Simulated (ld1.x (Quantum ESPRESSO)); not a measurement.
**PBEsol TM semilocal dataset for berkelium (Bk), scalar-relativistic all-electron reference.**

Input for ld1.x (Quantum ESPRESSO) 7.5:

```
&input
   title='Bk', zed=97., rel=1, dft='PBESOL', iswitch=3,
   config='[Rn] 5f8 6d1 7s2 7p0',
   nld=4, rlderiv=4.30, eminld=-4.0, emaxld=5.0, deld=0.02
 /
 &inputp
   pseudotype=1, tm=.true., lloc=1,
   nlcc=.true., new_core_ps=.true., rcore=0.80,
   file_pseudopw='Bk.pp', file_wfcaegen='ae.wfc', file_wfcncgen='nc.wfc'
 /
4
7S  1  0   2.00   0.00  2.40  2.40  0.0
6D  3  2   1.00   0.00  3.95  3.95  0.0
5F  4  3   8.00   0.00  1.05  1.05  0.0
6P  2  1   6.00   0.00  2.35  2.35  0.0
 &test
   configts(1)='5f8 6p6 6d1 7s2 7p0'
 /
```

Command:

```bash
ld1.x < Bk.in > Bk.out
```

Output (shortened: banner, matrices, multipoles, cross overlaps and the repeated all-electron block are left out):

```
Program LD1 v.7.5
     --------------------------- All-electron run ----------------------------

     Bk
     scalar relativistic calculation

     atomic number is 97.00
     dft =PBESOL   lsd =0 sic =0 latt =0  beta=0.20 tr2=1.0E-14
     Exchange-correlation= PBESOL
                           (   1   4  10   8   0   0   0)
     mesh =1295 r(mesh) =  99.51307 a.u. xmin = -7.00 dx = 0.01250
     1 Ry =  13.60569312 eV, c = 137.03599908

     n l     nl                  e(Ry)          e(Ha)          e(eV)
     1 0     1S 1( 2.00)     -9726.4453     -4863.2227   -132335.0304
     2 0     2S 1( 2.00)     -1856.6351      -928.3175    -25260.8074
     2 1     2P 1( 6.00)     -1509.7473      -754.8737    -20541.1587
     3 0     3S 1( 2.00)      -476.8701      -238.4351     -6488.1485
     3 1     3P 1( 6.00)      -381.8838      -190.9419     -5195.7942
     4 0     4S 1( 2.00)      -125.4236       -62.7118     -1706.4756
     4 1     4P 1( 6.00)       -94.4988       -47.2494     -1285.7214
     3 2     3D 1(10.00)      -306.6894      -153.3447     -4172.7216
     5 0     5S 1( 2.00)       -28.7367       -14.3683      -390.9824
     5 1     5P 1( 6.00)       -18.9215        -9.4607      -257.4400
     4 2     4D 1(10.00)       -65.8940       -32.9470      -896.5329
     6 0     6S 1( 2.00)        -4.2732        -2.1366       -58.1401
     5 2     5D 1(10.00)        -9.2834        -4.6417      -126.3078
     4 3     4F 1(14.00)       -36.4121       -18.2061      -495.4124
     6 1     6P 1( 6.00)        -1.9527        -0.9763       -26.5672
     5 3     5F 1( 8.00)        -0.5570        -0.2785        -7.5789
     6 2     6D 1( 1.00)        -0.1421        -0.0711        -1.9336
     7 0     7S 1( 2.00)        -0.3408        -0.1704        -4.6374
     7 1     7P 1( 0.00)        -0.0791        -0.0395        -1.0759

     final scf error:  7.9E-15 reached in  38 iterations

     Etot =  -64139.433977 Ry,  -32069.716989 Ha, -872661.455775 eV

     Ekin =   77467.398872 Ry,   38733.699436 Ha, 1053997.656095 eV
     Encl = -164234.452001 Ry,  -82117.226000 Ha,-2234523.554145 eV
     Eh   =   23652.450265 Ry,   11826.225133 Ha,  321807.979917 eV
     Exc  =   -1024.831114 Ry,    -512.415557 Ha,  -13943.537642 eV

     normalization and overlap integrals

     s(1S/1S) =  1.000000  <r> =   0.0126  <r2> =    0.0002  r(max) =   0.0074
     s(2S/2S) =  1.000000  <r> =   0.0528  <r2> =    0.0033  r(max) =   0.0445
     s(2P/2P) =  1.000000  <r> =   0.0500  <r2> =    0.0031  r(max) =   0.0388
     s(3S/3S) =  1.000000  <r> =   0.1363  <r2> =    0.0213  r(max) =   0.1256
     s(3P/3P) =  1.000000  <r> =   0.1420  <r2> =    0.0234  r(max) =   0.1304
     s(4S/4S) =  1.000000  <r> =   0.2936  <r2> =    0.0973  r(max) =   0.2795
     s(4P/4P) =  1.000000  <r> =   0.3189  <r2> =    0.1154  r(max) =   0.3013
     s(3D/3D) =  1.000000  <r> =   0.1295  <r2> =    0.0196  r(max) =   0.1068
     s(5S/5S) =  1.000000  <r> =   0.6003  <r2> =    0.4027  r(max) =   0.5699
     s(5P/5P) =  1.000000  <r> =   0.6791  <r2> =    0.5175  r(max) =   0.6378
     s(4D/4D) =  1.000000  <r> =   0.3299  <r2> =    0.1251  r(max) =   0.3051
     s(6S/6S) =  1.000000  <r> =   1.3152  <r2> =    1.9331  r(max) =   1.2066
     s(5D/5D) =  1.000000  <r> =   0.7875  <r2> =    0.7040  r(max) =   0.7138
     s(4F/4F) =  1.000000  <r> =   0.3215  <r2> =    0.1203  r(max) =   0.2626
     s(6P/6P) =  1.000000  <r> =   1.6534  <r2> =    3.0842  r(max) =   1.4554
     s(5F/5F) =  1.000000  <r> =   1.1863  <r2> =    1.7380  r(max) =   0.8939
     s(6D/6D) =  1.000000  <r> =   3.1834  <r2> =   12.4534  r(max) =   2.2262
     s(7S/7S) =  1.000000  <r> =   3.7550  <r2> =   15.9901  r(max) =   3.1988
     s(7P/7P) =  1.000000  <r> =   5.8929  <r2> =   40.3213  r(max) =   4.7128

     ------------------------ End of All-electron run ------------------------

     --------------------- Generating NC pseudopotential ---------------------

      Generating local pot.: lloc=1, matching radius rcloc =   2.3500

      Computing core charge for nlcc:

       r > 0.81 : true rho core
      Core charge pseudized with two Bessel functions
      Integrated core pseudo-charge :  32.24

      Wfc   7S  rcut= 2.400  Using Troullier-Martins method

      Wfc   6D  rcut= 3.956  Using Troullier-Martins method

      Wfc   5F  rcut= 1.052  Using Troullier-Martins method

     ------------------- End of pseudopotential generation -------------------

     Computing logarithmic derivative in   4.29117

       Warning: n=3, l=1 expected 1 nodes, found 0
       Setting wfc to zero for this iteration
       (This warning will only be printed once per wavefunction)

     Computing logarithmic derivative in   4.29117
     Computing the partial wave expansion
     R is outside the sphere for l=    0 j= 0.00
       no projector for channel:   1
     R is outside the sphere for l=    2 j= 0.00
     R is outside the sphere for l=    3 j= 0.00

     ---------------------- Testing the pseudopotential ----------------------

     Bk
     scalar relativistic calculation

     atomic number is 97.00   valence charge is 17.00
     dft =PBESOL   lsd =0 sic =0 latt =0  beta=0.20 tr2=1.0E-14
     mesh =1295 r(mesh) =  99.51307 xmin = -7.00 dx = 0.01250

     n l     nl             e AE (Ry)        e PS (Ry)    De AE-PS (Ry)
     4 3     5F   1( 8.00)       -0.55704       -0.55685       -0.00019
     2 1     6P   1( 6.00)       -1.95265       -1.95265        0.00000
     3 2     6D   1( 1.00)       -0.14212       -0.14212        0.00000
     1 0     7S   1( 2.00)       -0.34084       -0.34084       -0.00000
     3 1     7P   1( 0.00)       -0.07908       -0.07908        0.00000

     eps = 3.6E-15  iter = 22

     Etot =  -64139.433977 Ry,  -32069.716989 Ha, -872661.455775 eV
     Etotps =  -276.069180 Ry,    -138.034590 Ha,   -3756.112540 eV

     Ekin =     145.843474 Ry,      72.921737 Ha,    1984.301558 eV
     Encl =    -348.541329 Ry,    -174.270664 Ha,   -4742.146363 eV
     Ehrt =     157.240536 Ry,      78.620268 Ha,    2139.366480 eV
     Ecxc =    -133.961216 Ry,     -66.980608 Ha,   -1822.635192 eV
     (Ecc =    -104.989585 Ry,     -52.494792 Ha,   -1428.456073 eV)
     Epseu=     -96.650645 Ry,     -48.325323 Ha,   -1314.999023 eV

     ---------------------- End of pseudopotential test ----------------------
```

Generation and configuration tests took about 2.8 s on one core of a shared server CPU.

Transferability test of the new file with ld1.x, input:

```
&input
   title='Bk', zed=97., rel=1, dft='PBESOL', iswitch=2,
   config='[Rn] 5f8 6d1 7s2 7p0'
 /
 &test
   file_pseudo='Bk.pp', nconf=8,
   configts(1)='5f8 6p6 6d1 7s2 7p0',
   configts(2)='5f9 6p6 6d0 7s2 7p0',
   configts(3)='5f9 6p6 6d0 7s1 7p0',
   configts(4)='5f9 6p6 6d0 7s0 7p0',
   configts(5)='5f9 6p6 6d0 7s0 7p1',
   configts(6)='5f9 6p6 6d0 7s1 7p1',
   configts(7)='5f9 6p5 6d0 7s2 7p0',
   configts(8)='5f7 6p6 6d0 7s0 7p0'
 /
```

```bash
ld1.x < Bk.test.in > Bk.test.out
```

Pseudopotential blocks of its output, shortened (energy terms left out; the distinct warnings before each block abridged to one line each):

```
     Warning: n=3, l=1 expected 1 nodes, found 0
     ---------------------- Testing the pseudopotential ----------------------

     n l     nl             e AE (Ry)        e PS (Ry)    De AE-PS (Ry)
     4 3     5F   1( 8.00)       -0.55704       -0.55685       -0.00019
     2 1     6P   1( 6.00)       -1.95265       -1.95265        0.00000
     3 2     6D   1( 1.00)       -0.14212       -0.14212        0.00000
     1 0     7S   1( 2.00)       -0.34084       -0.34084       -0.00000
     3 1     7P   1( 0.00)       -0.07908       -0.07908        0.00000

     eps = 4.5E-15  iter = 22

     Etot =  -64139.433977 Ry,  -32069.716989 Ha, -872661.455775 eV
     Etotps =  -276.069179 Ry,    -138.034590 Ha,   -3756.112530 eV

     ---------------------- End of pseudopotential test ----------------------

          ---------------------- Testing the pseudopotential ----------------------

     n l     nl             e AE (Ry)        e PS (Ry)    De AE-PS (Ry)
     4 3     5F   1( 9.00)       -0.26477       -0.26378       -0.00099
     2 1     6P   1( 6.00)       -1.74803       -1.74869        0.00067
     3 2     6D   1( 0.00)       -0.06751       -0.07049        0.00299
     1 0     7S   1( 2.00)       -0.29166       -0.29522        0.00356
     3 1     7P   1( 0.00)       -0.06323       -0.06323        0.00000

     eps = 9.9E-15  iter = 17

     Etot =  -64139.743056 Ry,  -32069.871528 Ha, -872665.661002 eV
     Etotps =  -276.372310 Ry,    -138.186155 Ha,   -3760.236844 eV
     dEtot_ae =      -0.309078 Ry
     dEtot_ps =      -0.303131 Ry,   Delta E=      -0.005947 Ry

     ---------------------- End of pseudopotential test ----------------------

          ---------------------- Testing the pseudopotential ----------------------

     n l     nl             e AE (Ry)        e PS (Ry)    De AE-PS (Ry)
     4 3     5F   1( 9.00)       -0.74435       -0.73974       -0.00462
     2 1     6P   1( 6.00)       -2.23109       -2.23014       -0.00094
     3 2     6D   1( 0.00)       -0.48242       -0.48750        0.00508  !
     1 0     7S   1( 1.00)       -0.67923       -0.68374        0.00451
     3 1     7P   1( 0.00)       -0.37036       -0.37036        0.00000

     eps = 9.2E-16  iter = 14

     Etot =  -64139.261802 Ry,  -32069.630901 Ha, -872659.113209 eV
     Etotps =  -275.886481 Ry,    -137.943241 Ha,   -3753.626803 eV
     dEtot_ae =       0.172175 Ry
     dEtot_ps =       0.182698 Ry,   Delta E=      -0.010522 Ry

     ---------------------- End of pseudopotential test ----------------------

          ---------------------- Testing the pseudopotential ----------------------

     n l     nl             e AE (Ry)        e PS (Ry)    De AE-PS (Ry)
     4 3     5F   1( 9.00)       -1.29563       -1.28495       -0.01067  !
     2 1     6P   1( 6.00)       -2.78404       -2.77979       -0.00425
     3 2     6D   1( 0.00)       -0.96218       -0.96740        0.00523  !
     1 0     7S   1( 0.00)       -1.10544       -1.11030        0.00487
     3 1     7P   1( 0.00)       -0.71464       -0.71464        0.00000

     eps = 7.9E-15  iter = 17

     Etot =  -64138.372802 Ry,  -32069.186401 Ha, -872647.017755 eV
     Etotps =  -274.992258 Ry,    -137.496129 Ha,   -3741.460276 eV
     dEtot_ae =       1.061175 Ry
     dEtot_ps =       1.076921 Ry,   Delta E=      -0.015746 Ry

     ---------------------- End of pseudopotential test ----------------------

          BEWARE! Errors in PS-KS equations
     ---------------------- Testing the pseudopotential ----------------------

     n l     nl             e AE (Ry)        e PS (Ry)    De AE-PS (Ry)
     4 3     5F   1( 9.00)       -0.86414       -1.28495        0.42082  !
     2 1     6P   1( 6.00)       -2.35218       -2.77979        0.42761  !
     3 2     6D   1( 0.00)       -0.57009       -0.74112        0.17103  !
     1 0     7S   1( 0.00)       -0.74936       -0.45412       -0.29523  !
     3 1     7P   1( 1.00)       -0.43779       -0.43779        0.00000

     eps = 9.9E-15  iter = 19

     Etot =  -64138.951825 Ry,  -32069.475913 Ha, -872654.895764 eV
     Etotps =  -275.430043 Ry,    -137.715021 Ha,   -3747.416639 eV
     dEtot_ae =       0.482152 Ry
     dEtot_ps =       0.639136 Ry,   Delta E=      -0.156984 Ry

     ---------------------- End of pseudopotential test ----------------------

          BEWARE! Errors in PS-KS equations
     ---------------------- Testing the pseudopotential ----------------------

     n l     nl             e AE (Ry)        e PS (Ry)    De AE-PS (Ry)
     4 3     5F   1( 9.00)       -0.39309       -1.09711        0.70402  !
     2 1     6P   1( 6.00)       -1.87888       -2.59286        0.71398  !
     3 2     6D   1( 0.00)       -0.15785       -0.14254       -0.01531  !
     1 0     7S   1( 1.00)       -0.36876       -0.00000       -0.36876  !
     3 1     7P   1( 1.00)       -0.12224       -0.12224        0.00000

     eps = 6.2E-15  iter =146

     Etot =  -64139.505761 Ry,  -32069.752880 Ha, -872662.432441 eV
     Etotps =  -275.158145 Ry,    -137.579072 Ha,   -3743.717275 eV
     dEtot_ae =      -0.071784 Ry
     dEtot_ps =       0.911034 Ry,   Delta E=      -0.982818 Ry

     ---------------------- End of pseudopotential test ----------------------

          ---------------------- Testing the pseudopotential ----------------------

     n l     nl             e AE (Ry)        e PS (Ry)    De AE-PS (Ry)
     4 3     5F   1( 9.00)       -1.03216       -1.02663       -0.00553  !
     2 1     6P   1( 5.00)       -2.48583       -2.48500       -0.00082
     3 2     6D   1( 0.00)       -0.63122       -0.63367        0.00245
     1 0     7S   1( 2.00)       -0.78508       -0.78583        0.00075
     3 1     7P   1( 0.00)       -0.43004       -0.43004        0.00000

     eps = 2.1E-15  iter = 14

     Etot =  -64137.639383 Ry,  -32068.819692 Ha, -872637.039083 eV
     Etotps =  -274.263627 Ry,    -137.131813 Ha,   -3731.546738 eV
     dEtot_ae =       1.794594 Ry
     dEtot_ps =       1.805552 Ry,   Delta E=      -0.010959 Ry

     ---------------------- End of pseudopotential test ----------------------

          ---------------------- Testing the pseudopotential ----------------------

     n l     nl             e AE (Ry)        e PS (Ry)    De AE-PS (Ry)
     4 3     5F   1( 7.00)       -3.49805       -3.48858       -0.00947  !
     2 1     6P   1( 6.00)       -4.73685       -4.73495       -0.00190
     3 2     6D   1( 0.00)       -2.53768       -2.51878       -0.01889  !
     1 0     7S   1( 0.00)       -2.40598       -2.53569        0.12971  !
     3 1     7P   1( 0.00)       -1.79475       -0.53842       -1.25632  !

     eps = 9.8E-15  iter = 13

     Etot =  -64133.648891 Ry,  -32066.824446 Ha, -872582.745675 eV
     Etotps =  -270.297640 Ry,    -135.148820 Ha,   -3677.586735 eV
     dEtot_ae =       5.785086 Ry
     dEtot_ps =       5.771539 Ry,   Delta E=       0.013546 Ry

     ---------------------- End of pseudopotential test ----------------------
```
